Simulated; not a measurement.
Basis sets compared for cis-V(MeOH)2(acac)2 (C12H22O6V). Charge 0, multiplicity 4. Geometry PBE-D4/def2-SVP. The program on 2 threads of AMD EPYC 7R13 on a shared host and a share (18 GiB) of an NVIDIA H100 80GB HBM3; times are rough, and most runs start from earlier orbitals.

| atom | x (Å) | y (Å) | z (Å) |
| --- | --- | --- | --- |
| C1 | 1.6319 | -0.5088 | 3.0701 |
| C2 | 3.2056 | 1.3817 | -0.3848 |
| C3 | -2.3413 | 0.9898 | 0.9087 |
| C4 | -3.7376 | 0.6187 | 1.3520 |
| C5 | -2.0472 | 2.3163 | 0.5341 |
| C6 | -0.7819 | 2.7829 | 0.0928 |
| C7 | -0.5883 | 4.2443 | -0.2425 |
| C8 | 0.4300 | -2.8450 | -0.2776 |
| C9 | 0.6378 | -4.2347 | 0.2800 |
| C10 | 0.0583 | -2.6723 | -1.6362 |
| C11 | -0.1202 | -1.4319 | -2.2810 |
| C12 | -0.5248 | -1.3843 | -3.7362 |
| O13 | 0.7490 | 0.3680 | 2.3626 |
| O14 | 2.4271 | 0.1961 | -0.5776 |
| O15 | -1.4894 | 0.0079 | 0.9090 |
| O16 | 0.2541 | 2.0322 | -0.0545 |
| O17 | 0.6138 | -1.8756 | 0.5501 |
| O18 | 0.0386 | -0.2694 | -1.7203 |
| V19 | 0.3793 | 0.0686 | 0.2163 |
| H20 | -0.1820 | 0.1359 | 2.5764 |
| H21 | 1.5199 | -0.3770 | 4.1675 |
| H22 | 2.6648 | -0.2274 | 2.7879 |
| H23 | 1.4628 | -1.5672 | 2.7824 |
| H24 | 2.0814 | 0.1802 | -1.4982 |
| H25 | 4.0946 | 1.3798 | -1.0511 |
| H26 | 3.5560 | 1.3743 | 0.6654 |
| H27 | 2.5952 | 2.2942 | -0.5466 |
| H28 | -4.4160 | 1.4899 | 1.4103 |
| H29 | -4.1653 | -0.1236 | 0.6449 |
| H30 | -3.7006 | 0.1182 | 2.3422 |
| H31 | -2.8630 | 3.0503 | 0.5948 |
| H32 | -1.5071 | 4.8427 | -0.0988 |
| H33 | -0.2543 | 4.3464 | -1.2966 |
| H34 | 0.2197 | 4.6711 | 0.3886 |
| H35 | 1.6850 | -4.3460 | 0.6332 |
| H36 | -0.0132 | -4.3843 | 1.1667 |
| H37 | 0.4269 | -5.0294 | -0.4595 |
| H38 | -0.0955 | -3.5797 | -2.2369 |
| H39 | -0.5861 | -2.3870 | -4.1986 |
| H40 | 0.1941 | -0.7621 | -4.3095 |
| H41 | -1.5119 | -0.8837 | -3.8297 |

Single mean-field runs in def2-TZVP are fitted with def2-universal-jkfit. Another isomer (quartet) lies 0.05 eV lower at PBE0-D4/def2-TZVP; other spin states weren't run for this one.

Binding counts from free atoms (C triplet, O triplet, V quartet, H doublet) in the same basis, without a counterpoise term.

```
           level  functions  energy (Eh)  HOMO (eV)  LUMO (eV)  binding per atom (eV)  wall time
 PBE-D4/def2-SVP        393   -1863.9663      -2.39      -1.72                      –        7 s
PBE0-D4/def2-SVP        393   -1864.0294      -3.83      -0.79                   4.51        7 s
```

Estimate the rows for PBE-D4/def2-TZVP (with forces), PBE0-D4/def2-TZVP.


```csv
level,functions,energy (Eh),HOMO (eV),LUMO (eV),binding per atom (eV),wall time
PBE-D4/def2-TZVP (with forces),735,-1865.1180,-2.57,-1.94,–,6.5 s
PBE0-D4/def2-TZVP,735,-1865.1659,-3.96,-0.97,–,9.5 s
```
